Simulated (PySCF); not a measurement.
Compound: C₄H₃NO₂S.
InChI=1S/C4H3NO2S/c6-5(7)4-2-1-3-8-4/h1-3H

Level of theory: PySCF, PBE0-D3(BJ)/def2-SVP geometry optimisation, gas phase.

Masses are those of the commonest isotopes; rigid-rotor values at the optimised geometry. 

Give the principal moments of inertia and the rotational constants in MHz.

Ia = 131.82, Ib = 330.63, Ic = 462.45 u·Å²; 505379 MHz·u·Å²/I gives A = 3834, B = 1529, C = 1093 MHz.

Classify the top.

An asymmetric top. Ray's parameter κ = (2B − A − C)/(A − C) = -0.682; −1 is the prolate and +1 the oblate limit.

What does the inertial defect say?

Planar: Δ = Ic − Ia − Ib = 0.00 u·Å². For a rigid frame Δ = −2 Σ m c², so it vanishes when all atoms lie in the ab plane; here none is more than 0.01 Å from it.

Which lines would a microwave search look for?

The dipole components are |μa| = 4.60 D, |μb| = 0.92 D, |μc| = 0.00 D; the mirror of this Cs structure is the ab plane, so μc vanishes by symmetry and there are no c-type lines. Intensities carry the squares of the components, which stand as 1.00 : 0.04 (a : b). Some lines, for components of 0.1 D or more:

| type | branch | J(Ka,Kc) | MHz | lower level (cm⁻¹) |
| --- | --- | --- | --- | --- |
| a | Q | 1(1,0) ← 1(1,1) | 436 | 0.164 |
| a | Q | 2(1,1) ← 2(1,2) | 1307 | 0.325 |
| a | R | 1(0,1) ← 0(0,0) | 2621 | 0.000 |
| b | Q | 1(1,0) ← 1(0,1) | 2741 | 0.087 |
| b | R | 2(0,2) ← 1(1,1) | 2881 | 0.164 |
| b | Q | 2(1,1) ← 2(0,2) | 3233 | 0.260 |
| a | R | 2(1,2) ← 1(1,1) | 4807 | 0.164 |
| b | R | 1(1,1) ← 0(0,0) | 4927 | 0.000 |
| a | R | 2(0,2) ← 1(0,1) | 5187 | 0.087 |
| a | R | 2(1,1) ← 1(1,0) | 5678 | 0.179 |
| b | Q | 2(2,0) ← 2(1,1) | 6972 | 0.368 |
| b | R | 2(1,2) ← 1(0,1) | 7112 | 0.087 |
| b | Q | 2(2,1) ← 2(1,2) | 8223 | 0.325 |
| b | R | 2(2,1) ← 1(1,0) | 12594 | 0.179 |
| b | R | 2(2,0) ← 1(1,1) | 13086 | 0.164 |

Stationary, but not proved a minimum. These are rigid-rotor constants of the computed structure; measured ground-state constants (B0) also hold zero-point vibration. Quadrupole hyperfine structure (14N) is left out.

Time: 56 s of wall time; peak memory 0.51 GiB. Hardware: one thread, Arm Neoverse V1 (aarch64), no GPU, shared host. That covers the optimisation of the geometry.

The values belong to the conformer `[O:1]=[N+:2]([O-:3])[c:4]1[cH:5][cH:6][cH:7][s:8]1`: O1–N2–C4–C5 180°.
